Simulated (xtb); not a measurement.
F3La, charge +2, singlet, geometry from GFN2-xTB of the parent state (such geometries of metal compounds can be far from the true shape) (a state made from the parent by changing its charge).

Input for xtb:
```
$ xtb mol.xyz --gfn 0 --chrg 2 --uhf 0 --json

# file mol.xyz
4

La     0.03101627    -0.05651823    -0.13480663
F     -1.70864996    -0.89419144     0.33144867
F     -0.05107305     1.90142145    -0.45924858
F      1.56328666    -0.64928125     0.98157523
```

Task: What does this run give for the HOMO-LUMO gap, total energy, partial charges in atom order?

Result: 
- HOMO-LUMO gap: 0.00 eV (the two holes are smeared over nine nearly degenerate levels with fractional occupations, so this is no true closed-shell singlet and the value is no excitation gap)
- total energy: -8.9609 Eh
- partial charges in atom order: La1 2.34, F2 -0.11, F3 -0.11, F4 -0.11
